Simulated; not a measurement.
Reaction (ligand exchange at a B–S bond): `CSB(F)F` + `O[SiH3]` → `FB(F)O[SiH3]` + CH₃SH

Program: an electronic-structure code. Geometries: PBE0-D4/def2-TZVP. ΔE: electronic, gas phase. CCSD(T)/CBS is the MP2 limit (def2-TZVPP, def2-QZVPP) plus CCSD(T) − MP2 in def2-TZVPP, frozen cores. This one scheme is used for every species. Functionals use def2-TZVPP. One conformer a species, not always the lowest.

```tsv
species	BLYP-D4 energy (Eh)
`CSB(F)F`	-662.88021
`O[SiH3]`	-367.18220
`FB(F)O[SiH3]`	-591.38147
CH₃SH	-438.70464
```

**Question.** Work out ΔE.

**Answer.** ΔE = (-591.38147) + (-438.70464) − (-662.88021) − (-367.18220) = -0.02370 Eh = -14.9 kcal/mol. CCSD(T)/CBS gives -15.9 kcal/mol.

Largest T1 diagnostic among the species: 0.012.

At CCSD(T), def2-SVP lies −3.8 kcal/mol from the extrapolated value and def2-TZVPP −0.5 kcal/mol. Leaving LDA and LC-ωPBE aside and taking each functional with its dispersion term where it has one, the values, not all of them listed here, spread over 6.3 kcal/mol, from BHLYP-D4 to revPBE-D4. LDA lies −0.7 kcal/mol from PBE without D4. From r2SCAN to r2SCAN0 (25 % exact exchange), in def2-TZVPP and without D4, ΔE moves by −1.3 kcal/mol.

Wall times of runs on species here (6 to 8 atoms): LC-wPBE/def2-TZVPP single point, 0.4 s on 4 threads; PBE0-D4/def2-TZVP vibrational analysis (4 runs), 7.5 to 67 s each on 2 to 4 threads, plus one NVIDIA H100 GPU for one of the runs. They ran on AMD EPYC 7R13 or Intel Xeon 6975P-C (where recorded). Some hosts and some GPUs were shared, and the program was a development build.
